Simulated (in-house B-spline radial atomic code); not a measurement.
Ionisation energies with and without relativity, with size and susceptibility from the Dirac run. Dirac energy differences include first-order Breit, QED and recoil terms. NIST's values go from ground level to ground level; the uncertainty of those that are theory runs from under 0.1 % in few-electron ions to several per cent in heavy many-electron ones. Computed with a radial B-spline atomic code at the basis-set limit: non-relativistic Hartree-Fock and Dirac-Hartree-Fock, averages of the configuration (point nuclei without relativity, finite nuclei with it).

```tsv
ion	configuration	configuration after	ionisation non-relativistic (eV)	ionisation Dirac Breit and QED (eV)	tabulated value (eV)	tabulated kind	radius at density 0.001 (bohr)	diamagnetic susceptibility (10⁻⁶ cm³/mol)
Fe6+	[Ar] 3d2	[Ar] 3d1	122.71	122.24	124.9671	measured	2.165	-6.3114
Ru6+	[Kr] 4d2	[Kr] 4d1	92.51	91.69	93	tabulated theory	2.652	-13.495
Os6+	[Xe] 4f14 5d2	[Xe] 4f14 5d1	85.57	83.90	85.1	tabulated theory	2.8	-20.51
Hs6+	[Rn] 5f14 6d2	[Rn] 5f14 6d1	78.00	75.13	78.1	semi-empirical	3.039	-31.133
```

Time and hardware: 16 timed runs behind this took 0.06 to 2.3 s of wall time each (median 0.54 s), on one thread (processor not recorded).
